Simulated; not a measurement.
Values are calculated unless marked as measured or tabulated.
Numerical settings for neutral copernicium, [Rn] 5f14 6d10 7s2. Level of theory: scalar-relativistic Kohn-Sham, SCAN, spin-unpolarised, spherical densities, finite nucleus; meta-GGA in the generalised Kohn-Sham scheme; Fermi nuclear charge, rms radius 6.07 fm (estimated from 0.836 A^(1/3) + 0.57 fm) (a radial shooting solver on a logarithmic mesh with Libxc functionals). The defaults (mesh step 0.008 in ln r, mesh end at 40 bohr or more with all orbitals vanishing there, Anderson mixing 0.5 over 9 steps, residual threshold near 1e-9 with the energy settled to 1e-9 hartree or 1e-11 of itself, here a cap of 88 iterations) give E = -46916.146 hartree and 6d at -8.353 eV in 12 iterations. Run on one thread of a shared host, so times are rough (Arm Neoverse V2): 0.16 s of CPU time, 0.16 s wall, 12 iterations on 2440 mesh points. Changes against that run (0 stands for a change within the tolerance of the run):

setting	iterations	converged	E (mhartree)	e(6d) (meV)	CPU (s)
mesh step in ln r 0.02	12	yes	+9.9	0	0.07
mesh step in ln r 0.03	12	yes	+81.8	+0.046	0.05
mesh step in ln r 0.12	2	no	diverged	-	0.01
mesh end (bohr) 1	12	level above zero	+5.35e+05	+9.02e+05	0.14
mesh end (bohr) 20	12	yes	-0.0168	0	0.16
residual threshold 1e-05	10	yes	-0.0205	-0.612	0.15
residual threshold 1e-13	30	yes	0	-0.0203	0.25
mixing 2.5	15	yes	+0.00177	+0.0182	0.21
linear mixing, mixing 0.5	22	yes	+0.00388	-0.0151	0.26
linear mixing, mixing 1	11	no	diverged	-	0.36
mixing history 3	13	yes	-0.00289	-0.0243	0.17
iteration cap 3	3	no	-158	-571	0.06

Settled on a wrong energy, with an occupied level pushed above zero by the early mesh end: mesh end (bohr) 1 (+535 hartree). Apart from these: settings that end as converged yet miss the energy by more than 1 mhartree: mesh step in ln r 0.02 (+0.0099 hartree); mesh step in ln r 0.03 (+0.0818 hartree). A mesh that ends early acts as a hard wall.
